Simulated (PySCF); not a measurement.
# Telling isomers of C5H6F3PSi apart by NMR

PySCF 2.14 calculation with geometry from GFN2-xTB and σ from GIAO-PBE0/pcSseg-1; gas phase, fast rotation and ring inversion assumed for equivalent nuclei, one computed conformer, non-relativistic.

Chemical shifts δ = σref − σ; 1H and 13C vs TMS, all at this level. Splittings of carbon signals by F and P are missing where no couplings were computed. Where no couplings were computed, multiplicities follow the n + 1 count of equivalent neighbours, and m marks all less simple cases (inequivalent or close neighbours, rings, F or P nearby). Shifts are as computed. Against solution values, carbons near 30 ppm lie about +3 ppm off and those near 130 ppm about +5 ppm. Of 1211 compounds with measured shifts, 218 miss one by over three times the rms of a fit or turn the order of signals round; such compounds aren't used in these exercises.

(1) Tabulate the signals of `C[Si@@H](P)C#CC(F)=C(F)F`, `C=C/C([SiH3])=P\C(F)=C(F)F` and their relative energies.

(2) What is the quickest way to tell C[Si@@H](P)C#CC(F)=C(F)F from C=C/C([SiH3])=P\C(F)=C(F)F?

Answers

(1) 
```json
{"SMILES": "C[Si@@H](P)C#CC(F)=C(F)F", "carbon types": "4×C 1×CH3", "δC": "175.9, 124.4, 118.6, 99.3, -1.5", "δH": "5.34 (m, 1H), 1.25 (m, 2H), 0.51 (m, 3H)", "E rel. (kcal/mol)": "0.0"}
{"SMILES": "C=C/C([SiH3])=P\\C(F)=C(F)F", "carbon types": "3×C 1×CH 1×CH2", "δC": "209.5, 169.8, 149.1, 139.4, 128.0", "δH": "7.91 (m, 1H), 5.80 (m, 1H), 5.63 (m, 1H), 4.51 (m, 3H)", "E rel. (kcal/mol)": "12.7"}
```

Energies are electronic energies at PBE0/pcSseg-1 on these geometries, without zero-point or thermal terms, each for the one conformer computed, which needn't be the lowest.

(2) Both give the same number of carbon signals, but DEPT or the intensities differ. The first has a methyl carbon bonded to Si (CH3) at -1.5 ppm, the second an alkene CH at 149.1 ppm. Their most deshielded carbons lie at 175.9 and 209.5 ppm. In the proton spectra the most deshielded non-exchanging signals are 5.34 (m, 1H) and 7.91 (m, 1H).

Time and hardware: of two timed runs behind this (PBE0/pcSseg-1 NMR shielding; inputs of 16 atoms), the shorter needed 64 s of wall time and the longer 2 min, on one thread of Intel Xeon at 2.5 GHz (where recorded). Some hosts were shared with other jobs, which can slow a run.
